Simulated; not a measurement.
The numbers below are computed, except where a source is named.
Charge is removed step by step from the 4f (averaged over the sub-levels emptied) level of neutral mendelevium, starting from [Rn] 5f13 7s2. Level of theory: Dirac Kohn-Sham, LDA (Slater exchange, Perdew-Wang correlation), spin-unpolarised, spherical densities, point nucleus; open shells are shared between the two j in proportion to 2j + 1 (a radial shooting solver on a logarithmic mesh with Libxc functionals).

removed (e)  E - E(0) (eV)  eigenvalue (eV)  E minus straight line (eV)
0                    0.000          -589.30                       0.000
0.25                148.45          -598.31                      -3.487
0.5                 299.18          -607.58                      -4.690
0.75                452.25          -617.08                      -3.546
1                   607.73          -626.79                       0.000

Removing the whole electron costs 607.73 eV by Delta-SCF, against 589.30 eV from minus the eigenvalue at the starting occupation. Slater's transition state (half an electron removed) gives 607.58 eV. Integrating minus the eigenvalue over the occupation (Janak's theorem) gives 607.73 eV. The mean slope of the eigenvalue, de/dn, is 37.5 eV per electron.

Cost: 5 timed runs behind this took 0.2 to 0.22 s of wall time each (median 0.21 s), on one thread (processor not recorded).
